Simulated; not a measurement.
Species: S VI. Configuration: [Ne] 3s1.

Method: scalar-relativistic Kohn-Sham, RPBE, spin-polarised, spherical densities, point nucleus; open shells are filled with parallel spins first; computed with a radial shooting solver on a logarithmic mesh with Libxc functionals.

Energy parts (hartree):
part                      energy
total                 -392.30339
kinetic                393.95315
electron-nucleus      -902.09370
Hartree                139.45350
exchange-correlation   -23.61634

Orbitals (lengths in bohr, moments of r in powers of bohr):
orbital,occ.,eigenvalue (hartree),<r^4>
1s up,1,-91.51692,0.0004114
1s down,1,-91.50683,0.0004114
2s up,1,-10.72026,0.1301
2s down,1,-10.70324,0.1293
2p up,3,-8.69678,0.1215
2p down,3,-8.68052,0.1203
3s up,1,-3.00436,7.766
3s down,0,-2.89391,7.343
3p up,0,-2.52608,10.31
4s up,0,-1.36807,120.0

The highest occupied level is 3s up at -81.753 eV. For comparison, the ionisation energy in NIST's Atomic Spectra Database is 88.053 eV (measured). In exact Kohn-Sham theory the highest level is minus the ionisation energy, but local and semilocal functionals leave it too shallow, through self-interaction and a potential that decays too fast; potentials with the right tail come closer. Summed over all electrons, <r^2> = 4.263 bohr^2, which gives a Langevin (diamagnetic) susceptibility term of -3.38 x 10^-6 cm^3/mol. Spin moment in Bohr magnetons: 1.

Cost: the calculation behind this took 0.1 s (wall time) on one thread of Arm Neoverse V2. The host was shared with other jobs.
